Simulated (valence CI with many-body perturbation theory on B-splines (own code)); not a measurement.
## Cm80+: fill in the table

Calculated by configuration interaction combined with many-body perturbation theory (CI+MBPT): six valence electrons over a frozen Dirac-Fock core [Ne], radial functions for each j: 9 s, 9 p, 8 d, 6 f, 3 g, 1 h, with the one-electron correlation potential Σ1 (screened to all orders), the two-electron term Σ2, the three-electron term Σ3, Breit, model QED; selected single and double excitations, second order for the rest, scaled by the run's own slope (own B-spline code, finite nucleus).

The last digits are not significant, and no measured levels were compared; by estimate large intervals hold to a few tenths of a per cent, small ones and those within an open d or f shell to about a per cent. Among the levels kept, up to 1200 cm⁻¹ of a level comes from second order outside the variational space, and about a tenth of that is noise between levels of different J, which matters for small intervals.

```tsv
Level	E (Ry)
(3s^2 3p1/2^2 3p3/2^2) J=2	0.000
(3s^2 3p1/2^2 3p3/2^2) J=0	2.051
(3s^2 3p1/2^2 3p3/2 3d3/2) J=2	24.264
(3s^2 3p1/2^2 3p3/2 3d3/2) J=3	?
(3s^2 3p1/2^2 3p3/2 3d3/2) J=1	?
(3s^2 3p1/2^2 3p3/2 3d3/2) J=0	25.234
(3s^2 3p1/2^2 3p3/2 3d5/2) J=4	44.233
(3s^2 3p1/2^2 3p3/2 3d5/2) J=2	?
(3s^2 3p1/2^2 3p3/2 3d5/2) J=3	46.918
(3s^2 3p1/2^2 3p3/2 3d5/2) J=1	48.154
(3s^2 3p1/2^2 3d3/2^2) J=2	49.596
(3s^2 3p1/2^2 3d3/2^2) J=0	52.259
(3s^2 3p1/2^2 3d3/2 3d5/2) J=3	?
(3s^2 3p1/2^2 3d3/2 3d5/2) J=2	?
(3s^2 3p1/2^2 3d3/2 3d5/2) J=4	71.668
(3s^2 3p1/2^2 3d3/2 3d5/2) J=1	71.892
(3s^2 3p1/2^2 3d5/2^2) J=4	91.579
(3s^2 3p1/2^2 3d5/2^2) J=2	92.611
(3s^2 3p1/2 3p3/2^3) J=1	?
(3s^2 3p1/2 3p3/2^3) J=2	94.443
```

Levels are named by their leading jj configuration (3d3/2^4 stands for four electrons in 3d with j = 3/2), which in mixed levels can hold well under half, so a name can repeat and another be missing.

Question: The levels stand in rising order. What does the calculation give for the missing energies?

Answer: (3s^2 3p1/2^2 3p3/2 3d3/2) J=3 25.184; (3s^2 3p1/2^2 3p3/2 3d3/2) J=1 25.209; (3s^2 3p1/2^2 3p3/2 3d5/2) J=2 45.160; (3s^2 3p1/2^2 3d3/2 3d5/2) J=3 70.164; (3s^2 3p1/2^2 3d3/2 3d5/2) J=2 71.278; (3s^2 3p1/2 3p3/2^3) J=1 93.557.

Timing: the calculation behind this needed 6.9 min of wall time on one thread of Intel Xeon at 2.3 GHz. The host was shared with other jobs, which can slow a run.
